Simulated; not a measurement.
`BOC#N` + `OC[SiH2]Br` → `BOC[SiH2]Br` + `N#CO`  (ligand exchange at a B–O bond)

Isolated molecules relaxed with PBE0-D4/def2-TZVP; ΔE leaves out vibrations. CBS: MP2 limit from def2 TZ/QZ plus the TZ coupled-cluster correction, frozen cores. This one scheme is used for every species. Functionals use def2-TZVPP. B3LYP here is the variant with VWN-RPA as its local correlation; programs differ in this. For Br outer-core shells are correlated without core-valence functions, which leaves a few kJ/mol of doubt a bond. Scalar relativity is left out up to krypton. Each species was taken in one conformer, which may not be the lowest.

| level | ΔE (kJ/mol) | difference from CCSD(T)/CBS |
| --- | --- | --- |
| PBE-D4 | -25.5 | -3.8 |
| r2SCAN-D4 | -24.4 | -2.7 |
| PBE0-D4 | -24.4 | -2.7 |
| B3LYP-D4 | -24.3 | -2.6 |
| ωB97X-V | -23.1 | -1.4 |
| ωB97M-V | -24.1 | -2.4 |
| B2PLYP | -21.6 | 0.1 |
| PBE | -23.1 | -1.4 |
| r2SCAN | -23.6 | -1.9 |
| PBE0 | -22.0 | -0.3 |
| B3LYP | -20.5 | 1.2 |
| HF/def2-TZVPP | -15.3 | 6.4 |
| MP2/def2-TZVPP | -23.3 | -1.6 |
| SCS-MP2/def2-TZVPP | -21.6 | 0.1 |
| CCSD/def2-TZVPP | -22.1 | -0.4 |
| CCSD(T)/def2-TZVPP | -23.4 | -1.7 |
| HF/def2-QZVPP | -14.9 | 6.8 |
| MP2/def2-QZVPP | -22.3 | -0.6 |
| SCS-MP2/def2-QZVPP | -20.7 | 1.0 |
| HF/CBS(def2) | -14.9 | 6.8 |
| MP2/CBS(def2) | -21.7 | 0.0 |
| CCSD/CBS(def2) | -20.5 | 1.2 |
| CCSD(T)/CBS | -21.7 | 0 |

Largest T1 diagnostic among the species: 0.016.

In def2-TZVPP, CCSD(T) changes the Hartree–Fock value by −8.1 kJ/mol (the triples alone add −1.3 kJ/mol) and MP2 changes it by −8.0 kJ/mol. The D4 term adds −3.8 kJ/mol with B3LYP and −2.3 kJ/mol with PBE0; it sums over pairs of atoms, weighted by their polarisabilities, and B3LYP, whose exchange is more repulsive, gets the larger term.

CCSD(T)/CBS has its own doubt, a few kJ/mol and more with outer-core shells, so smaller differences from it don't rank the levels.

Wall times of runs on species here (4 to 11 atoms): PBE-D4/def2-TZVPP single point (4 runs), 1.1 to 2.3 s each; B3LYP-D4/def2-TZVPP single point (4 runs), 2.1 to 4.2 s each; wB97M-V/def2-TZVPP single point (4 runs), 4.4 to 11 s each; MP2/def2-QZVPP single point (3 runs), 9 to 19 s each; PBE0-D4/def2-TZVP relaxation (4 runs), 15 to 24 s each; CCSD(T)/def2-TZVPP single point (4 runs), 6.6 s to 2 min each. They ran on 2 to 4 threads of various AMD EPYC and Arm Neoverse processors. The hosts were shared with other jobs. The program was a development build.
